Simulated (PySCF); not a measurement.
Job file and geometry (Å, from GFN2-xTB) of an NMR shielding run on `InChI=1S/C4H8FN3Si/c5-1-4-2-7-9(3-6)8-4/h4,7-9H,1-2H2/t4-,9+/m0/s1`, GIAO PBE0/pcSseg-1 NMR shielding, non-relativistic, gas phase in PySCF; density fitting, a coarse starting grid and PySCF grid level 2 are the driver's defaults:

```
$ OMP_NUM_THREADS=1 python probes_run.py task.json out

{"job": {"kind": "nmr", "xc": "PBE0", "basis": "pcSseg-1"}, "charge": 0, "multiplicity": 1}
N      2.275425     2.962315     0.800540
C      2.025056     1.864886     0.590296
Si     1.649927     0.050903     0.314538
N      0.899733    -0.046233    -1.229919
C     -0.271900    -0.894192    -1.190508
C     -0.852001    -0.745637     0.219293
C     -1.757462     0.487241     0.302893
F     -2.287816     0.588146     1.567187
N      0.285968    -0.631960     1.101714
H      2.835682    -0.736890     0.643960
H      1.395022    -0.068765    -2.104784
H     -0.017961    -1.947037    -1.369292
H     -0.994814    -0.579323    -1.949145
H     -1.444715    -1.627025     0.494714
H     -1.181227     1.399457     0.121983
H     -2.602637     0.417103    -0.388406
H      0.036723    -0.480959     2.065027
```

Task: Write the output of this run.

Result: 
```
coarse grid: 15200 points
cycle   1  E = -710.0668920971  dE =  1.261e+00  |g| = 6.798e-01  |ddm| = 3.835e+00
cycle   2  E = -709.9303419931  dE =  1.366e-01  |g| = 1.079e+00  |ddm| = 1.239e+00
cycle   3  E = -710.1495499590  dE = -2.192e-01  |g| = 2.264e-01  |ddm| = 7.769e-01
cycle   4  E = -710.1590245262  dE = -9.475e-03  |g| = 8.261e-02  |ddm| = 1.621e-01
cycle   5  E = -710.1604121041  dE = -1.388e-03  |g| = 1.324e-02  |ddm| = 5.632e-02
cycle   6  E = -710.1604507358  dE = -3.863e-05  |g| = 3.281e-03  |ddm| = 1.397e-02
cycle   7  E = -710.1604529568  dE = -2.221e-06  |g| = 9.537e-04  |ddm| = 3.575e-03
final grid: 144320 points
cycle   8  E = -710.2147668294  dE = -4.263e-05  |g| = 8.742e-03  |ddm| = 3.273e-02
cycle   9  E = -710.2147541279  dE =  1.270e-05  |g| = 1.181e-02  |ddm| = 1.719e-02
cycle  10  E = -710.2147842321  dE = -3.010e-05  |g| = 1.504e-03  |ddm| = 1.010e-02
cycle  11  E = -710.2147845951  dE = -3.630e-07  |g| = 6.962e-04  |ddm| = 1.247e-03
cycle  12  E = -710.2147846886  dE = -9.352e-08  |g| = 2.254e-04  |ddm| = 4.914e-04
cycle  13  E = -710.2147846986  dE = -9.969e-09  |g| = 3.619e-05  |ddm| = 1.621e-04
cycle  14  E = -710.2147846988  dE = -2.628e-10  |g| = 9.288e-06  |ddm| = 4.105e-05
converged SCF energy = -710.2147846988

GIAO shielding tensors (ppm)
atom      isotropic    diamagn.    paramagn.     s11        s22        s33       span
  0 N      -84.482     337.966    -422.448   -288.896   -256.525    291.974    580.870
  1 C       60.335     262.642    -202.308    -55.578    -52.462    289.044    344.621
  2 Si     397.225     879.188    -481.963    352.787    398.825    440.064     87.277
  3 N      242.009     321.636     -79.627    196.012    243.964    286.052     90.040
  4 C      139.659     245.147    -105.488    120.891    136.465    161.622     40.731
  5 C      128.561     245.809    -117.248    117.686    126.883    141.115     23.429
  6 C       94.749     244.362    -149.613     62.254     83.995    137.997     75.743
  7 F      427.694     472.010     -44.315    398.199    422.439    462.444     64.245
  8 N      230.811     324.548     -93.737    199.431    233.769    259.234     59.803
  9 H       26.505      27.174      -0.669     22.283     24.176     33.058     10.775
 10 H       31.367      31.018       0.349     22.293     28.233     43.575     21.282
 11 H       28.225      29.451      -1.226     22.305     26.388     35.983     13.678
 12 H       28.657      30.244      -1.586     24.506     26.873     34.593     10.087
 13 H       28.035      30.303      -2.267     24.124     25.533     34.448     10.324
 14 H       26.847      30.506      -3.659     22.103     28.336     30.102      7.999
 15 H       27.138      29.640      -2.502     21.976     28.849     30.590      8.614
 16 H       29.972      32.869      -2.897     22.005     27.153     40.758     18.753
```

Task: Turn these shieldings into chemical shifts. References, each an isolated molecule treated in the same way: ¹⁵N (267.73 ppm) against NH3; TMS for ¹³C (186.93 ppm), ²⁹Si (349.16 ppm), ¹H (31.72 ppm); ¹⁹F (170.95 ppm) against CFCl3.

Result: Averaging equivalent atoms: N 0: 352.2; N 8: 36.9; N 3: 25.7; C 1: 126.6; C 6: 92.2; C 5: 58.4; C 4: 47.3; Si 2: -48.1; F 7: -256.7; H 9: 5.21; H 14: 4.87; H 15: 4.58; H 13: 3.68; H 11: 3.49; H 12: 3.06; H 16: 1.74; H 10: 0.35 ppm. Unscaled 19F shifts against computed CFCl3 carry errors that often reach 10 to 50 ppm. Experimental scales use liquid or dissolved standards, which lie at an offset from isolated NH3 (liquid NH3: subtract about 20 ppm). Unscaled 15N shifts of sp2 nitrogen come out 20 to 40 ppm too high even then.

Size and cost of the density-fitted run: 200 basis functions, 92 s wall time on 1 thread of an Intel Xeon, shared host; peak memory 0.88 GiB.
